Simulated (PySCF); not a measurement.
A survey of ²⁹Si NMR shifts

One averaged value for each set of equivalent atoms, no solvent, non-relativistic Hamiltonian, one computed conformer. Coordinates at the GFN2-xTB level; shieldings: GIAO PBE0/pcSseg-1; PySCF.

Shieldings were converted by a linear fit to measured shifts: ²⁹Si (scatter 8.9 ppm rms, 25.8 ppm with the 6 outliers that the fit left out vs TMS, solution or neat liquid). A few per cent of atoms miss by over 2 rms, more outside the fitted compound classes.

Question: Give the ²⁹Si shifts of `[SiH3]C[SiH2]C1COC1`, `[SiH3]C[C@H]1CC[SiH2]O1`, `O=CO[SiH]1[SiH2][SiH2][SiH2]1`, `[SiH3]CCO[C@H]1C[SiH2]1`, `CC[Si@@H]1CC[SiH2]O1`, `CC(C)(C=O)[SiH2][SiH3]`.

Answer: 
| compound | environment | δ (ppm) |
| --- | --- | --- |
| [SiH3:1][CH2:2][SiH2:3][CH:4]1[CH2:5][O:6][CH2:7]1 | Si3: silicon bonded to 2 C, 2 H | -35.7 |
| [SiH3:1][CH2:2][SiH2:3][CH:4]1[CH2:5][O:6][CH2:7]1 | Si1: silicon bonded to C, 3 H | -68.2 |
| [SiH3:1][CH2:2][C@H:3]1[CH2:4][CH2:5][SiH2:6][O:7]1 | Si6: silicon bonded to C, O, 2 H, in a 5-membered ring | -11.0 |
| [SiH3:1][CH2:2][C@H:3]1[CH2:4][CH2:5][SiH2:6][O:7]1 | Si1: silicon bonded to C, 3 H | -73.4 |
| [O:1]=[CH:2][O:3][SiH:4]1[SiH2:5][SiH2:6][SiH2:7]1 | Si4: silicon bonded to O, 2 Si, H, in a 4-membered ring | 13.3 |
| [O:1]=[CH:2][O:3][SiH:4]1[SiH2:5][SiH2:6][SiH2:7]1 | Si5/7: silicon bonded to 2 Si, 2 H, in a 4-membered ring (×2) | -67.5 |
| [O:1]=[CH:2][O:3][SiH:4]1[SiH2:5][SiH2:6][SiH2:7]1 | Si6: silicon bonded to 2 Si, 2 H, in a 4-membered ring | -86.5 |
| [SiH3:1][CH2:2][CH2:3][O:4][C@H:5]1[CH2:6][SiH2:7]1 | Si1: silicon bonded to C, 3 H | -71.0 |
| [SiH3:1][CH2:2][CH2:3][O:4][C@H:5]1[CH2:6][SiH2:7]1 | Si7: silicon bonded to 2 C, 2 H, in a 3-membered ring | -127.9 |
| [CH3:1][CH2:2][Si@@H:3]1[CH2:4][CH2:5][SiH2:6][O:7]1 | Si3: silicon bonded to 2 C, O, H, in a 5-membered ring | 6.5 |
| [CH3:1][CH2:2][Si@@H:3]1[CH2:4][CH2:5][SiH2:6][O:7]1 | Si6: silicon bonded to C, O, 2 H, in a 5-membered ring | -11.1 |
| [CH3:1][C:2]([CH3:3])([CH:4]=[O:5])[SiH2:6][SiH3:7] | Si6: silicon bonded to C, Si, 2 H | -34.2 |
| [CH3:1][C:2]([CH3:3])([CH:4]=[O:5])[SiH2:6][SiH3:7] | Si7: silicon bonded to Si, 3 H | -105.7 |

Timing: 6 timed runs behind this (PBE0/pcSseg-1 NMR shielding; inputs of 15 to 19 atoms) took 38 to 90 s of wall time each (median 67 s), on one thread of various Arm Neoverse and Intel Xeon processors. The hosts were shared, so the times are rough.
